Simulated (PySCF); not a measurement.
# From computed data to an observable: chemical shift, span and skew from a shielding tensor

Ga(F)2(OH)(OH2) (F₂GaH₃O₂), SMILES O.[F][Ga]([F])[OH] (of its parts, which are bonded in the computed structure), neutral, multiplicity 1. Atoms are numbered in the order given.

```xyz
8

Ga     0.1689    -0.0648    -0.1258
F      0.9719     1.4431     0.2956
F      0.9911    -1.5388     0.3324
O     -1.0112    -0.0706    -1.4680
H     -0.9314    -0.8127    -2.0744
O     -1.3297     0.3277     1.2294
H     -2.1031     0.4157     0.6486
H     -1.1402     1.2108     1.5821
```

The structure is a stationary point at PBE0-D3(BJ)/def2-SVP. The structure was generated by enumeration; whether it is a known compound was not checked. The values are those of a single conformer.

GIAO shieldings from KT2/pcSseg-1 run with PySCF, non-relativistic, no solvent. The symmetric part of the tensor of F2 has the principal values 293.3, 338.7, 434.0 ppm. The same nucleus in CFCl3 has σ = 127.1 ppm at this level (PySCF, at its B3LYP-D3(BJ)/def2-TZVP geometry).

Q: Work out the isotropic shielding, the ¹⁹F shift against CFCl3, the span and the skew.

A: 
σ(iso) = (σ11 + σ22 + σ33)/3 = 355.3 ppm. δ = σ(ref) − σ(iso) = 127.1 − (355.3) = -228.2 ppm.
Span Ω = σ33 − σ11 = 140.7 ppm. Skew κ = 3(σ(iso) − σ22)/Ω = 0.35. Tumbling in solution averages the tensor to δ; in a static solid the shielding alone would spread this spin-1/2 line over Ω.
